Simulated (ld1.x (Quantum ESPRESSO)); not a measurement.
**Scattering properties, PAW potential for carbon (C)**

| Item | Value |
| --- | --- |
| Element | C |
| Generator | ld1.x (Quantum ESPRESSO) 7.5 |
| Type | PAW |
| Functional | LDA (PZ) |
| Relativity | scalar-relativistic |
| Frozen core | [He] |
| Valence charge | 4 |
| Reference configuration | 2s2 2p2 |
| Partial waves | 2s (bound): rcut 0.65, rcutus 0.85 bohr; 2s channel at 0.7 Ry: rcut 0.65, rcutus 0.85 bohr; 2p (bound): rcut 2.50, rcutus 2.80 bohr; 2p channel at 0.6 Ry: rcut 2.50, rcutus 2.80 bohr |
| Local potential | all-electron potential smoothed inside 2.50 bohr (lloc = -1) |
| Core correction | a·sin(br)/r model core, default radius (core density twice the valence density) |
| Augmentation charge | PSQ, inside the norm-conserving radii |

The phase is arctan(r·u′/u) with u = r·R(r), unwrapped; energies in Ry, scanned from -3 to 5 Ry. A pole is an energy at which the radial function vanishes at the test radius. The pseudo phase is shifted by a multiple of π to meet the all-electron one at the reference energy, and phase errors are pseudo minus all-electron; the curves can meet again beyond the range given. Levels narrower than the energy grid can be missing from the lists of poles.

```
channel  radius (bohr)  reference energy (Ry)  poles, all-electron  poles, pseudo  unbroken range about the reference energy with phases within 0.05 rad  phase error 1 Ry above the reference energy (rad)
      s           3.05                  -1.00          -0.85, 3.09    -0.85, 3.10                                                        the whole range                                             +0.000
      p           3.05                  -0.40          -0.18, 3.13    -0.18, 3.08                                                        the whole range                                             -0.000
```

Note: ghost state, extra bound levels that the all-electron valence spectrum of the same l lacks: s at -103.3 eV. A true bound ghost makes a file unfit for plane-wave use.

Phases in the s channel:

```csv
E (Ry),all-electron,pseudo
-3.00,1.363,1.363
-2.52,1.337,1.337
-2.04,1.295,1.295
-1.56,1.196,1.196
-1.08,-0.510,-0.510
-0.60,-1.736,-1.736
-0.12,-1.892,-1.892
0.36,-2.115,-2.115
0.84,-2.821,-2.821
1.32,-4.061,-4.061
1.80,-4.453,-4.452
2.28,-4.595,-4.595
2.76,-4.673,-4.672
3.24,-4.728,-4.726
3.72,-4.776,-4.773
4.20,-4.828,-4.822
4.68,-4.898,-4.886
```

Timing: the run behind this took 0.97 s of wall time on one thread (processor not recorded).
